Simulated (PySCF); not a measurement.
NMR data simulated for an unnamed compound:

1H NMR (600 MHz, computed): δ 6.59 (s, 1H), 4.86 (t, 1H), 3.58 (s, 3H), 2.97 (m, 2H), 2.11 (s, 3H).

13C{1H} NMR (computed): δ 169.9 (C), 143.0 (CH), 136.9 (C), 99.6 (C), 98.9 (CH), 82.1 (C), 55.8 (CH3), 45.4 (CH2), 6.0 (CH3).

Theoretical values (PySCF 2.14.0 with density-fitted response routines): GIAO PBE0/pcSseg-1 shieldings, structure optimised with PBE0-D3(BJ)/def2-SVP. One conformer, in vacuum, equivalent nuclei averaged, non-relativistic.

Scale: TMS for 1H (σ = 31.27 ppm) and 13C (σ = 184.41 ppm) (reference shieldings calculated alike).

**Question.** Which of these does the molecule contain: a ketone, a non-aromatic C=C double bond, a C≡C triple bond, a methoxy group, a CH3CH2 unit, a three-membered ring?

**Answer.** 
- A ketone: no.
- A non-aromatic C=C double bond: yes.
- A C≡C triple bond: yes (δC 99.6, 82.1).
- A methoxy group: yes (δC 55.8; δH 3.58 (s)).
- A CH3CH2 unit: no.
- A three-membered ring: no.

The data belong to `C1(C#CC)=CC(OC)=CC1`, C₉H₁₀O; they needn't prove each group on their own.

Carbon signals by region: 1 in the far downfield region (above 160 ppm), 2 in the sp2 and nitrile region (100–160 ppm), 4 at 50–100 ppm, 2 below 50 ppm. Above 160 ppm: 169.9, alkene carbon bearing oxygen.

Shifts are as computed. Against solution values, carbons near 30 ppm lie about +2 ppm off and those near 130 ppm about +5 ppm. Of 1211 compounds with measured shifts, 218 miss one by over three times the rms of a fit or turn the order of signals round; such compounds aren't used in these exercises. No couplings were computed; multiplicities are counted from neighbouring protons, with m where these are inequivalent, close in shift, in a saturated or five-membered ring or joined by F or P, and br s for small geminal =CH2 splittings.

Timing: the PBE0/pcSseg-1 NMR shielding run behind this (20 atoms in its input) needed 64 s of wall time on one thread (processor not recorded).
